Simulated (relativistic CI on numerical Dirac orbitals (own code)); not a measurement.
# One change at a time: Am

Base calculation: Dirac-Coulomb-Breit CI, orbitals from a KLI potential per configuration, model QED, valence Slater integrals scaled by 0.85, P86 correlation energy added to each configuration.

Configuration list (outside the closed core [Rn]): 5f⁷7s², 5f⁶7s²6d, 5f⁶7s²7p, 5f⁶7s²8p, 5f⁶7s²9s, 5f⁶7s²8s, 5f⁸8s, 5f⁷8s², 5f⁹. Levels of other configurations are missing.

The lowest level and the first level of each name with at least 55 % of one term (blank where a level has no safe partner in the second run):

```csv
Level,Base (cm⁻¹),Shift (cm⁻¹)
5f⁷7s² ⁸S°7/2,0.0,0.0
5f⁶7s²6d ⁸H5/2,3380.0,-2278.9
5f⁶7s²6d ⁸H7/2,5471.8,-2278.9
5f⁶7s²6d ⁸H9/2,7498.3,-2278.9
5f⁶7s²6d ⁸H11/2,9412.3,-2278.9
5f⁶7s²6d ⁸F3/2,10560.3,-2280.1
5f⁶7s²6d ⁸H13/2,11225.5,-2278.9
5f⁶7s²6d ⁸H15/2,12988.9,-2278.9
5f⁶7s²6d ⁸D11/2,13510.6,-2279.0
5f⁶7s²6d ⁶P5/2,14080.1,-2279.1
5f⁶7s²6d ⁸G11/2,14244.0,-2279.3
5f⁶7s²6d ⁶H7/2,14682.6,-2279.0
5f⁶7s²6d ⁸H17/2,15046.2,-2278.9
5f⁶7s²6d ⁸P5/2,15210.0,-2278.9
5f⁶7s²6d ⁸F11/2,15514.0,-2280.0
5f⁶7s²6d ⁸G13/2,15849.1,-2279.0
5f⁶7s²6d ⁸F13/2,16502.1,-2280.1
5f⁶7s²6d ⁶H9/2,16767.1,-2279.0
5f⁶7s²6d ⁶P7/2,17438.1,-2279.0
5f⁶7s²6d ⁸P7/2,17667.2,-2278.9
5f⁶7s²6d ⁶H11/2,18538.2,-2279.0
5f⁶7s²7p ⁸G°7/2,19235.7,-4610.2
```

Correlation outside the listed configurations is missing or only estimated: errors of thousands of cm⁻¹ between configurations and terms are usual at this charge. Rates and lifetimes follow the computed energies and can be off by large factors. The fine structure of a lone outer electron comes out too small, for d and f at times inverted, and misplaced configurations move strength between like terms. 2 of the 16 excited levels that our extract of the measured tables holds in this range could be paired (the sources list more); they are missed by 9698 cm⁻¹ on average and 9801 at most, and levels without a partner can miss by more.

Q: One thing was changed in a second run, which moved the levels as shown. Which?
A. QED terms removed
B. Breit term removed
C. no correlation estimate
D. Slater integrals left unscaled
E. configuration mixing switched off
F. one mean potential for all configurations

A: C. No correlation estimate. A correlation estimate moves all levels of a configuration together before mixing; mixed levels move by a weighted share.

LS names give the leading component of a level, which can be under half, so a name can repeat, a term be missing and a line seem to break the LS rules.

Time and hardware: two timed runs behind this needed 12 s of wall time each, on one thread (processor not recorded).
